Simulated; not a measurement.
The same path of Cl2H2Si + FH + H2O (10 atoms, charge 0, multiplicity 1) was run twice with different band settings. Lost on the way: Si1–H2, H6–F7, H8–O9. Made: Si1–F7, H2–H8, H6–O9.

The calculation used RKS PBE-D4/def2-SVP.

Relaxed end points:

```xyz
10
Properties=species:S:1:pos:R:3
Si -0.999 0.588 -0.993
H -0.658 -0.854 -1.140
Cl -1.419 1.268 -2.921
Cl 0.740 1.644 -0.417
H -2.152 0.996 -0.151
H 0.100 -0.747 1.447
F -0.854 -0.541 1.335
H 1.867 -1.521 0.673
O 1.631 -0.839 1.329
H 1.744 0.008 0.838
```

```xyz
10
Properties=species:S:1:pos:R:3
Si -1.283 1.167 -0.165
H 1.902 -2.005 -1.717
Cl -1.358 -0.265 -1.618
Cl 0.523 2.161 -0.161
H -2.377 2.156 -0.350
H 0.158 -0.836 1.605
F -1.494 0.483 1.305
H 1.587 -1.781 -1.049
O 0.945 -0.972 1.045
H 1.397 -0.109 1.105
```

Common settings: spring 5.0 eV/Å²; optimiser quadratic models (default); start path through a guess of the saddle point; force threshold 0.05 eV/Å; iteration limit 60; end points relaxed.

| run | movable images | climbing image |
| --- | --- | --- |
| 1 | 7 | yes |
| 2 | 2 | no |

Q: What does each run give, and how far can it be trusted?

A: Run 1: converged after 24 iterations, highest image 0.666 eV above the first end. A vibrational analysis at the climbing image gives one clearly imaginary mode, 378i cm⁻¹: a first-order saddle point.
Run 2: converged after 16 iterations, highest image 0.192 eV above the first end. No image climbed, so the highest image needn't sit at the top of the path. A band with more images between the same ends climbed to 0.67 eV, so this one has probably stepped over the top. So few images can step over the top or miss a turn of the path.
The orbitals stay closed-shell, which can raise the energy where a bond breaks towards radicals; this wasn't checked here.

Wall-clock times: PBE-D4/def2-SVP relaxation (2 runs, 10 atoms), 32 to 56 s each; PBE-D4/def2-SVP vibrational analysis, 74 s; PBE-D4/def2-SVP path search (2 runs, 10 atoms), 66 s to 5.4 min each. They ran on 2 threads of Arm Neoverse V1. Launch command: `dft run input.yaml --threads 2 --pin off --max-ram 3072MiB --backend cpu --events-out ev --progress --plain --runs-dir out`. The times give a sense of scale, and aren't a controlled comparison. The hosts were shared, so the times are rough. The program was a development build.
